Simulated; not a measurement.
Task: Valence configurations of Cm III (all share [Rn]). Method: scalar-relativistic Kohn-Sham, PBE, spin-polarised, spherical densities, finite nucleus; open shells are filled with parallel spins first (spin-orbit coupling, left out, can overturn this in heavy ions); Fermi nuclear charge, rms radius 5.8153 fm; computed with a radial shooting solver on a logarithmic mesh with Libxc functionals. Order these by energy: 5f6 6d2; 5f7 7s1; 5f8; 5f7.5 7p0.5; 5f7 6d1; 5f7 6d0.5 7s0.5; 5f6 7p2; 5f7 7p1.

Result: From the lowest, in eV above it: 5f8 0.000; 5f7 7s1 0.984; 5f7 6d0.5 7s0.5 1.463; 5f7 6d1 1.994; 5f7.5 7p0.5 2.833; 5f7 7p1 6.700; 5f6 6d2 10.259; 5f6 7p2 22.327. NIST lists [Rn] 5f8 as the ground configuration; this level of theory agrees among the configurations tried. The energies are those of spherical high-spin densities, not of single terms.

Timing: 8 timed runs behind this took 0.39 to 0.61 s of wall time each (median 0.47 s), on one thread (processor not recorded).
